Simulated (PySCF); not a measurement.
Isomers of [C7H12F]+. Level of theory: TDDFT PBE0/def2-SVPD, vertical, gas phase, core orbitals frozen in the response (PySCF). Geometries: GFN2-xTB; one conformer of each isolated species. Triplets are in the Tamm–Dancoff approximation. Ions are computed without counter-ions or solvent.

A. `C=C[C+](CF)CCC`
B. `C[C+](CCF)C1CC1`
C. `FC[C+]1CCCCC1`

Lowest singlet levels (six at most, fewer where fewer were computed) with oscillator strengths:

1. 251 nm (f 0.004); 240 nm (f 0.084); 234 nm (f 0.078); 209 nm (f 0.224); 202 nm (f 0.019); 201 nm (f 0.063); T1 3.92 eV
2. 313 nm (f 0.003); 293 nm (f 0.149); 281 nm (f 0.014); 253 nm (f 0.237); 249 nm (f 0.019); 227 nm (f 0.064); T1 2.72 eV
3. 316 nm (f 0.000); 297 nm (f 0.001); 273 nm (f 0.063); 227 nm (f 0.005); 221 nm (f 0.044); 218 nm (f 0.075); T1 3.73 eV

Question: Which spectrum belongs to which structure?

Answer: 1 = B, 2 = A, 3 = C.
- A: S1 at 3.96 eV, HOMO-1→LUMO (79%), HOMO→LUMO (18%); Löwdin shares by element: HOMO carbon 60% or more (atoms not listed hold the other 40%); LUMO carbon 75% or more (atoms not listed hold the other 25%); HOMO -13.67 and LUMO -8.74 eV.
- B: S1 at 4.93 eV, HOMO-1→LUMO (88%); Löwdin shares by element: HOMO carbon 43% or more, fluorine 15% (atoms not listed hold the other 41%); LUMO carbon 70% or more (atoms not listed hold the other 30%); HOMO -13.90 and LUMO -7.76 eV.
- C: S1 at 3.93 eV, HOMO→LUMO (94%); Löwdin shares by element: HOMO carbon 47% or more, hydrogen 12% or more (atoms not listed hold the other 41%); LUMO carbon 73% or more (atoms not listed hold the other 27%); HOMO -13.63 and LUMO -8.42 eV.
A and C have S1 within 0.04 eV of each other; their strongest listed levels stand at 4.91 eV (f 0.237) and 5.70 eV (f 0.075).

Timing: 3 timed runs behind this (TDDFT PBE0/def2-SVPD; inputs of 20 atoms) took 42 to 57 s of wall time each, on one thread of various Arm Neoverse and Intel Xeon processors. The hosts were shared, so the times are rough.
